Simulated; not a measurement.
Reactions of CH₅ClO₂Si₂, SMILES `O=C([SiH3])[SiH](O)Cl`.

Computed with an electronic-structure code on PBE0-D4/def2-TZVP structures; ΔE is electronic, products minus reactants. CCSD(T)/CBS adds triple-zeta CCSD(T) − MP2 to the extrapolated MP2 energy (def2 sets, frozen cores). This one scheme is used for every species. DFT in def2-TZVPP. For Ga, Ge outer-core shells are correlated without core-valence functions, which leaves a few kJ/mol of doubt a bond. Scalar relativity is left out up to krypton. One conformer a species, not always the lowest.

```tsv
reaction	ωB97X-V (kcal/mol)	MP2/CBS(def2) (kcal/mol)	ωB97M-V (kcal/mol)	CCSD(T)/CBS(def2) (kcal/mol)
`O=C([SiH3])[SiH](O)Cl` + `C[SiH](O)BO` → `C[Si@@H](O)[Si@H](O)Cl` + `O=C([SiH3])BO`	-8.0	-7.9	-7.6	-7.9
`O=C([SiH3])[SiH](O)Cl` + `[SiH3][S][GeH3]` → `O[SiH](Cl)[GeH3]` + `O=C([SiH3])S[SiH3]`	3.1	2.7	3.6	3.0
`O=C([SiH3])[SiH](O)Cl` + H₂ → `O=C[SiH](O)Cl` + SiH₄	-9.6	-7.9	-9.1	-8.7
`O=C([SiH3])[SiH](O)Cl` + `N[CH2][GeH2][OH]` → `[OH][GeH2][CH2][SiH](O)Cl` + `NC(=O)[SiH3]`	-43.1	-44.8	-43.4	-42.1
`O=C([SiH3])[SiH](O)Cl` → `[SiH3]O[Si]1(Cl)CO1`	-36.2	-40.3	-36.2	-36.9
`O=C([SiH3])[SiH](O)Cl` → `Cl[SiH]1CO[SiH2]O1`	-69.9	-73.7	-69.7	-70.2
`O=C([SiH3])[SiH](O)Cl` + `O=CO` → `O=CO[SiH3]` + `O=C[SiH](O)Cl`	-22.5	-23.8	-22.4	-22.9
`O=C([SiH3])[SiH](O)Cl` + `C[SiH](N)O` → `C[SiH](N)O[SiH3]` + `O=C[SiH](O)Cl`	-29.3	-30.2	-29.1	-29.3
`O=C([SiH3])[SiH](O)Cl` + `N=[C](O)[GaH2]` → `O/[C]([GaH2])=N/[SiH3]` + `O=C[SiH](O)Cl`	-18.3	-20.4	-18.6	-19.0
`O=C([SiH3])[SiH](O)Cl` + `BCB` → `BC(B)[SiH3]` + `O=C[SiH](O)Cl`	-10.5	-12.8	-11.3	-11.5
```

Largest T1 diagnostic: 0.017, for `O=C([SiH3])S[SiH3]`.

Wall-clock times of runs on species here (2 to 14 atoms): PBE0-D4/def2-TZVPP single point (23 runs), 0.05 to 5.5 s each on 2 to 4 threads, plus one NVIDIA H100 GPU for 3 of the runs; PBE0-D4/def2-TZVP vibrational analysis (14 runs), 0.15 s to 3.9 min each on 2 to 4 threads. They ran on various AMD EPYC, Arm Neoverse and Intel Xeon processors (where recorded). Some hosts and some GPUs were shared with other jobs. The program was a development build.
